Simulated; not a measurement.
One molecule, several partners

N₂ beside different partners, each pair relaxed from a docking trial to one local arrangement, named by its closest contact against the van der Waals radii; a more strongly bound one may exist. Pairs that react, share a proton or have a doubtful reference are left out. Counterpoise interaction energies from the frozen fragments; negative means bound. Gas-phase electronic energies, without zero-point energy, by CCSD(T) at an estimated basis limit (MP2 extrapolated from triple and quadruple zeta, plus CCSD(T) − MP2 in triple zeta); the program, def2-TZVPPD and QZVPPD, frozen cores, core potentials past krypton, on PBE0-D4/def2-TZVP (TZVPD for anions) structures. Extrapolation: Hartree–Fock as exp(−7.88 √X), correlation as X^−2.97.

```csv
partner,"closest contact, atom of N₂ first (Å)",interaction energy (kJ/mol)
Cl⁻,N···Cl 3.61,-8.6
SiH₄,N···Si 3.59,-2.6
SbH₃,N···Sb 3.69,-3.0
H₃O⁺,N···H 1.64,?
N₂,N···N 3.47,-1.0
C₆H₆ (SMILES c1ccccc1),N···C 3.52,-6.1
```

Q: What is the interaction energy with H₃O⁺? (Judge from chemistry; the value comes from the calculation.)

A: By the calculation: -49.9 kJ/mol. It counts from the two fragments frozen as in the pair.

Q: Which of these pairs would not bind at these structures without electron correlation? (A judgement: the text doesn't fix the answer.)

A: The calculation gives: C₆H₆ (SMILES c1ccccc1), SbH₃, SiH₄, N₂: the Hartree–Fock interaction is repulsive at this distance, so correlation does the binding there; at its own, longer distance Hartree–Fock may still bind a polar pair.

T1 diagnostic: at most 0.015. The restricted Hartree–Fock reference is unstable towards an unrestricted one at one or more of these structures. The filled d shells of Sb are correlated in sets not built for that, so values that involve them are less sure.

For scale, one of the runs: CCSD(T)/def2-TZVPPD, 398 basis functions, launched by `dft run in.yaml --threads 2 --pin off --events-out ev --progress --plain --max-ram 22528MiB --backend cuda --devices 0, --max-vram 18GiB`. Hardware: 2 CPU threads of an AMD EPYC 7R13 and a share of one NVIDIA H100, shared host. Wall time 11 s; peak host memory 0.99 GiB.
